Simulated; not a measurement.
The numbers below are computed, except where a source is named.
Task: The mean radii <r> (bohr) of the occupied orbitals of an atom or ion are listed with their occupations. Code: a radial shooting solver on a logarithmic mesh with Libxc functionals. Model: scalar-relativistic Kohn-Sham, r2SCAN, spin-polarised, spherical densities, finite nucleus; meta-GGA in the generalised Kohn-Sham scheme; Fermi nuclear charge, rms radius of each element as measured or else 0.836 A^(1/3) + 0.57 fm.

orbital  occ.      <r>
1s down     1  0.01181
1s up       1  0.01181
2s up       1  0.04948
2s down     1  0.04947
2p up       3  0.04749
2p down     3  0.04748
3s up       1   0.1277
3s down     1   0.1276
3p up       3   0.1340
3p down     3   0.1339
3d up       5   0.1225
3d down     5   0.1224
4s up       1   0.2682
4s down     1   0.2686
4p up       3   0.2896
4p down     3   0.2900
4d up       5   0.2942
4d down     5   0.2947
4f up       7   0.2758
4f down     3   0.2764

Name the element and its charge. Open shells, if any, are filled with parallel spins first.

Result: Z = 101, mendelevium, charge +45: Md45+ in [Kr] 4d10 4f10. The 1s radius gives Z: for a bare nucleus <r> = (2 gamma + 1)/(2Z) with gamma = sqrt(1 - (Z/c)^2), 0.01164 bohr for Z = 101, and screening makes it slightly larger (0.01181 here). The occupations add up to 56, and the charge is Z minus that.

The calculation behind this took 0.24 s on one thread (processor not recorded).
